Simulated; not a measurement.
System: H3S, charge 0, doublet.
wB97X-D3(BJ)/def2-SVP geometry:
```xyz
4

S      0.0557     0.2020    -0.0820
H      0.1111    -0.9724     0.7049
H      0.0492    -2.0305     1.3224
H     -1.0517    -0.2294    -0.7159
```
Charge 0, spin multiplicity 2.

Hartree-Fock and MP2 correlation energies in hartree. Radicals and triplets start from unrestricted determinants; spin-orbit coupling is neglected. Correlated methods leave the cores frozen. No relativity.

| basis | X | E(HF) | E(corr, MP2) |
|---|---|---|---|
| cc-pV(T+d)Z | 3 | -399.19767 | -0.19771 |
| cc-pV(Q+d)Z | 4 | -399.20185 | -0.21412 |
| cc-pV(5+d)Z | 5 | -399.20269 | withheld |

Task: Fit E(corr) = E∞ + A/X³ to X = 3 and 4, predict X = 5, and compare with the run.

Result: A = (-0.19771 - (-0.21412))/(1/27 - 1/64) = 0.7664; E∞ = -0.21412 - A/64 = -0.22609; at X = 5, E∞ + A/125 = -0.21996. The run gave -0.22086, 0.90 mEh below the prediction. The same form on X = 4 and 5 gives E∞ = -0.22793, 1.84 mEh below the first estimate.
